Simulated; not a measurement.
Species: the potassium ion K+. Configuration: [He] 2s2 2p5 3s2 3p6 4s1 (not the ground configuration). All-electron calculation, scalar-relativistic Kohn-Sham, BLYP, spin-polarised, spherical densities, finite nucleus; open shells are filled with parallel spins first; Fermi nuclear charge, rms radius 3.4349 fm. Program: a radial shooting solver on a logarithmic mesh with Libxc functionals.

Unscreened Slater integrals over Kohn-Sham orbitals (hartree). They are taken over the spin-up orbitals.

integral       value
F0(4s,4s)    0.24962
F0(4s,3p)    0.31739
G1(4s,3p)   0.022415
F0(4s,3s)    0.31982
G0(4s,3s)   0.015414
F0(4s,2p)    0.34293
G1(4s,2p)  0.0077818
F0(3p,3p)    0.70254
F2(3p,3p)    0.35178
F0(3p,3s)    0.72948
G1(3p,3s)    0.48398
F0(3p,2p)    0.95824
F2(3p,2p)    0.18068
G0(3p,2p)   0.070711
G2(3p,2p)   0.072998
F0(3s,3s)    0.75973
F0(3s,2p)     1.0114
G1(3s,2p)   0.080609
F0(2p,2p)     2.6858
F2(2p,2p)     1.2586

Derived for the open shells (J is the average intra-shell exchange parameter used in DFT+U). 2p: J = F2/5 = 0.2517 hartree.

Timing: the run behind this took 0.22 s of wall time on one thread (processor not recorded).
